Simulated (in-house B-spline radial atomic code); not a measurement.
Inner levels of copernicium as electrons are removed. A shift is the extra binding of the orbital against the neutral atom ([Rn] 5f14 6d10 7s2). The density at the nucleus is averaged over the nuclear charge. Computed with an all-electron radial atomic-structure program (B-spline basis): Dirac-Hartree-Fock, average of the configuration, finite nuclei.

For ions that NIST doesn't list, the configuration is carried over from the isoelectronic series.

```json
{"ion": "Cn102+", "configuration": "[He] 2s2 2p6", "shift of 1s1/2 (eV)": "12560.5", "radius of 1s1/2 (bohr)": "0.0098105", "Σ<r²> (bohr²)": "0.016001", "change of density at nucleus (bohr⁻³)": "-1.80122e+06"}
{"ion": "Cn103+", "configuration": "[He] 2s2 2p5", "shift of 1s1/2 (eV)": "13433.6", "radius of 1s1/2 (bohr)": "0.0098049", "Σ<r²> (bohr²)": "0.013909", "change of density at nucleus (bohr⁻³)": "-1.91542e+06"}
{"ion": "Cn104+", "configuration": "[He] 2s2 2p4", "shift of 1s1/2 (eV)": "14313.5", "radius of 1s1/2 (bohr)": "0.0097992", "Σ<r²> (bohr²)": "0.011857", "change of density at nucleus (bohr⁻³)": "-2.03184e+06"}
{"ion": "Cn105+", "configuration": "[He] 2s2 2p3", "shift of 1s1/2 (eV)": "?", "radius of 1s1/2 (bohr)": "?", "Σ<r²> (bohr²)": "?", "change of density at nucleus (bohr⁻³)": "?"}
{"ion": "Cn106+", "configuration": "[He] 2s2 2p2", "shift of 1s1/2 (eV)": "16093.5", "radius of 1s1/2 (bohr)": "0.0097876", "Σ<r²> (bohr²)": "0.0078706", "change of density at nucleus (bohr⁻³)": "-2.27151e+06"}
{"ion": "Cn107+", "configuration": "[He] 2s2 2p1", "shift of 1s1/2 (eV)": "16993.6", "radius of 1s1/2 (bohr)": "0.0097816", "Σ<r²> (bohr²)": "0.0059343", "change of density at nucleus (bohr⁻³)": "-2.39486e+06"}
{"ion": "Cn108+", "configuration": "[He] 2s2", "shift of 1s1/2 (eV)": "17900.6", "radius of 1s1/2 (bohr)": "0.0097756", "Σ<r²> (bohr²)": "0.0040349", "change of density at nucleus (bohr⁻³)": "-2.52061e+06"}
{"ion": "Cn109+", "configuration": "[He] 2s1", "shift of 1s1/2 (eV)": "?", "radius of 1s1/2 (bohr)": "?", "Σ<r²> (bohr²)": "?", "change of density at nucleus (bohr⁻³)": "?"}
{"ion": "Cn110+", "configuration": "1s2", "shift of 1s1/2 (eV)": "?", "radius of 1s1/2 (bohr)": "?", "Σ<r²> (bohr²)": "?", "change of density at nucleus (bohr⁻³)": "?"}
{"ion": "Cn111+", "configuration": "1s1", "shift of 1s1/2 (eV)": "22435.3", "radius of 1s1/2 (bohr)": "0.009717", "Σ<r²> (bohr²)": "0.00013776", "change of density at nucleus (bohr⁻³)": "-1.80358e+07"}
```

(1) Fill in the row of Cn105+.

(2) Fill in the row of Cn109+.

(3) Fill in the row of Cn110+.

Results:

(1) shift of 1s1/2 (eV): 15200.1; radius of 1s1/2 (bohr): 0.0097934; Σ<r²> (bohr²): 0.0098446; change of density at nucleus (bohr⁻³): -2.15052e+06.

(2) shift of 1s1/2 (eV): 18795.6; radius of 1s1/2 (bohr): 0.0097748; Σ<r²> (bohr²): 0.0021437; change of density at nucleus (bohr⁻³): -4.91594e+06.

(3) shift of 1s1/2 (eV): 19696.2; radius of 1s1/2 (bohr): 0.0097691; Σ<r²> (bohr²): 0.0002785; change of density at nucleus (bohr⁻³): -7.34714e+06.

Timing: 11 timed runs behind this needed 0.06 to 2.6 s of wall time each (median 0.35 s), on one thread (processor not recorded).
